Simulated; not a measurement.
System: InF (charge 0, triplet). 
Geometry from a B3LYP-D3(BJ)/def2-TZVP optimisation:
SMILES: [F][In]
```xyz
2

In     0.0000     0.0000    -0.3080
F      0.0000     0.0000     1.6767
```
Charge 0, spin multiplicity 3.

Property: vertical singlet-triplet gap (E(singlet) - E(triplet); the singlet is one closed-shell determinant, which may describe it poorly; each state is the SCF solution reached for its spin), in eV. Frozen core in correlated methods unless marked; unrestricted references for open shells; no spin-orbit coupling. Frozen are the shells of the preceding noble gas and the d and f shells that filled before the atom's block. Elements after Kr use the def2 effective core potentials (scalar-relativistic). Basis-set limits of correlation are two-point, X^-3; Hartree-Fock from the larger set.

```
level             program  vertical singlet-triplet gap (eV)
----------------  -------  ---------------------------------
BHLYP/def2-TZVPD  unnamed                              -3.80
MP2/def2-QZVPPD   unnamed                              -3.34
```

### Question
What does CCSD(T)/CBS(def2-TZVPPD,def2-QZVPPD) give?

### Answer
-3.48 eV
